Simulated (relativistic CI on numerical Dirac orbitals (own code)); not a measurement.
Computed by Dirac-Coulomb-Breit CI, separate exchange-only KLI orbitals for each configuration, model QED, unscaled Slater integrals (own radial code, finite nucleus).

The strongest absorption lines from the ground level of an ion, among the configurations computed and to levels below about 3500 eV (vacuum wavelength in nm, gf): 0.60886 (0.12), 0.83446 (0.44), 0.83910 (0.31), 0.89832 (0.66), 0.98749 (0.6), 2.4670 (3.3), 3.0688 (0.53), 3.6142 (0.0023).

Problem. Which ion is it?
A. Rf LIX
B. Rf LXI
C. Es LIV
D. Fl LXIX

Solution. A. Rf LIX has 46 electrons and the ground level 4s2 4p6 4d10 1S_0; the strongest line goes to 4s2 4p6 4d9 4f 1P°_1. The pattern of lines fixes the number of electrons, and along that sequence the line energies rise steadily with the charge (about as its square where n changes within one kind of shell, about linearly where n is kept but much faster in heavy ions where fine structure, which grows about as Z⁴, sets the gap, and irregularly where shells cross), which fixes Z. Configurations outside the model, such as inner-shell arrays, can give stronger lines. At this charge energies of transitions that change n are usually good to better than 1 %, and those within a shell (Δn = 0) to a few per cent.

LS names give the leading component of a level, which can be under half, so a name can repeat, a term be missing and a line seem to break the LS rules.

The run behind this took 3.3 s (wall time) on one thread of Arm Neoverse N1. The host was shared with other jobs.
